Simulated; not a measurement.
Reaction (formal hydrolysis of the Si–C bond): `B[SiH2]CCl` + H₂O → `B[SiH2]O` + `CCl`

Program: an electronic-structure code. Geometries: PBE0-D4/def2-TZVP. ΔE: electronic, gas phase. CCSD(T)/CBS is the MP2 limit (def2-TZVPP, def2-QZVPP) plus CCSD(T) − MP2 in def2-TZVPP, frozen cores. This one scheme is used for every species. DFT in def2-TZVPP. B3LYP here is the variant with VWN-RPA as its local correlation; programs differ in this. One conformer a species, not always the lowest. Close contacts that the SMILES don't draw, and that count in the energies: Cl···B 2.22 Å in `B[SiH2]CCl`.

| level | ΔE (kcal/mol) | difference from CCSD(T)/CBS |
| --- | --- | --- |
| PBE-D4 | -15.9 | 4.7 |
| r2SCAN-D4 | -20.3 | 0.3 |
| B97M-V | -22.9 | -2.3 |
| B3LYP-D4 | -22.7 | -2.1 |
| r2SCANh-D4 | -20.6 | 0.0 |
| CAM-B3LYP-D4 | -24.1 | -3.5 |
| ωB97X-V | -22.1 | -1.5 |
| PBE | -17.6 | 3.0 |
| PBE0 | -19.4 | 1.2 |
| r2SCAN0 | -21.5 | -0.9 |
| BHLYP | -27.9 | -7.3 |
| SCS-MP2/def2-TZVPP | -23.3 | -2.7 |
| CCSD(T)/def2-TZVPP | -21.2 | -0.6 |
| HF/def2-QZVPP | -35.7 | -15.1 |
| MP2/def2-QZVPP | -19.9 | 0.7 |
| HF/CBS(def2) | -35.7 | -15.1 |
| CCSD(T)/CBS | -20.6 | 0 |

Largest T1 diagnostic among the species: 0.012.

From BLYP to BHLYP (50 % exact exchange), in def2-TZVPP and without D4, ΔE moves by −3.1 kcal/mol. In def2-TZVPP, CCSD(T) changes the Hartree–Fock value by +14.2 kcal/mol (the triples alone add +2.4 kcal/mol) and MP2 changes it by +15.2 kcal/mol. The D4 term adds +2.8 kcal/mol with B3LYP and +1.5 kcal/mol with PBE0; it sums over pairs of atoms, weighted by their polarisabilities, and B3LYP, whose exchange is more repulsive, gets the larger term.

CCSD(T)/CBS has its own doubt, a few kJ/mol and more with outer-core shells, so smaller differences from it don't rank the levels.

Wall-clock times of runs on species here (3 to 10 atoms): PBE-D4/def2-TZVPP single point (4 runs), 0.25 to 3.6 s each; CAM-B3LYP-D4/def2-TZVPP single point (4 runs), 0.25 to 4.4 s each; r2SCAN-D4/def2-TZVPP single point (4 runs), 0.45 to 7 s each; B97M-V/def2-TZVPP single point (4 runs), 0.55 to 15 s each; CCSD(T)/def2-QZVPP single point (2 runs), 1.4 to 28 s each; PBE0-D4/def2-TZVP vibrational analysis (4 runs), 0.8 s to 2.9 min each. They ran on 2 threads of Arm Neoverse V2 (where recorded). Some hosts were shared, so the times are rough. The program was a development build.
